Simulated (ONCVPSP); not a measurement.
francium ONCV: all-electron and pseudo phase curves

ONCVPSP 4.0.1 input, shortened (lines: element, Z, core and valence counts, functional; n l f; lmax; l rc ep ncon nbas qcut; lloc lpopt rc5 dvloc0; l nproj debl; icmod fcfact rcfact), PBE, scalar-relativistic:

```
  Fr 87.00   13    3        4      upf
    1    0    2.00
    2    0    2.00
    2    1    6.00
    3    0    2.00
    3    1    6.00
    3    2   10.00
    4    0    2.00
    4    1    6.00
    4    2   10.00
    4    3   14.00
    5    0    2.00
    5    1    6.00
    5    2   10.00
    6    0    2.00
    6    1    6.00
    7    0    1.00
    2
    0    3.10    0.00    3    7    3.60
    1    3.75    0.00    4    8    4.30
    2    3.20    0.08    4    7    3.30
    4    5    2.40    4.00
    0    2    1.50
    1    2    0.80
    2    2    3.00
    1    0.65    0.00
```

In the d channel the program set the typed energies aside and used 0.050, 3.050 Ha.

The phase is arctan(r·R′/R) of the radial function R(r), unwrapped; energies in Ha, scanned from -3 to 5 Ha. A pole is an energy at which the radial function vanishes at the test radius. The pseudo phase is shifted by a multiple of π to meet the all-electron one at the reference energy, and phase errors are pseudo minus all-electron; the curves can meet again beyond the range given. Levels narrower than the energy grid can be missing from the lists of poles. n/a: not evaluated, since a narrow level or a reset projector energy made the automatic matching unsafe.

Problem. For each channel, where are the poles, and over which energies does the pseudopotential scatter like the atom?

Solution.

```json
{"channel": "s", "radius (bohr)": "3.15", "reference energy (Ha)": "-0.08", "poles, all-electron": "-0.97, 1.64", "poles, pseudo": "-0.97, 1.55, 4.18", "unbroken range about the reference energy with phases within 0.05 rad": "below 2.1", "phase error 1 Ha above the reference energy (rad)": "-0.006"}
{"channel": "p", "radius (bohr)": "3.82", "reference energy (Ha)": "-0.45", "poles, all-electron": "-0.38, 1.30, 3.91", "poles, pseudo": "-0.38, 1.29, 3.57", "unbroken range about the reference energy with phases within 0.05 rad": "below 2.0", "phase error 1 Ha above the reference energy (rad)": "-0.000"}
{"channel": "d", "radius (bohr)": "3.25", "reference energy (Ha)": "0.05", "poles, all-electron": "0.70, 3.43", "poles, pseudo": "0.70, 3.42", "unbroken range about the reference energy with phases within 0.05 rad": "n/a", "phase error 1 Ha above the reference energy (rad)": "n/a"}
```

Phases in the d channel:

| E (Ha) | all-electron | pseudo |
| --- | --- | --- |
| -2.98 | 1.424 | -1.718 |
| -2.54 | 1.408 | -1.733 |
| -2.10 | -1.730 | -1.753 |
| -1.66 | -1.780 | -1.782 |
| -1.22 | -1.829 | -1.830 |
| -0.78 | -1.927 | -1.929 |
| -0.34 | -2.274 | -2.276 |
| 0.10 | -4.117 | -4.117 |
| 0.54 | -4.640 | -4.642 |
| 0.98 | -4.814 | -4.820 |
| 1.42 | -5.076 | -5.101 |
| 1.86 | -6.916 | -6.997 |
| 2.30 | -7.632 | -7.636 |
| 2.74 | -7.762 | -7.763 |
| 3.18 | -7.826 | -7.826 |
| 3.62 | -7.875 | -7.876 |
| 4.06 | -7.926 | -7.935 |
| 4.50 | -8.013 | -8.063 |
| 4.94 | -8.339 | -9.561 |

The ONCVPSP run behind this took 6.6 s on one thread (processor not recorded).
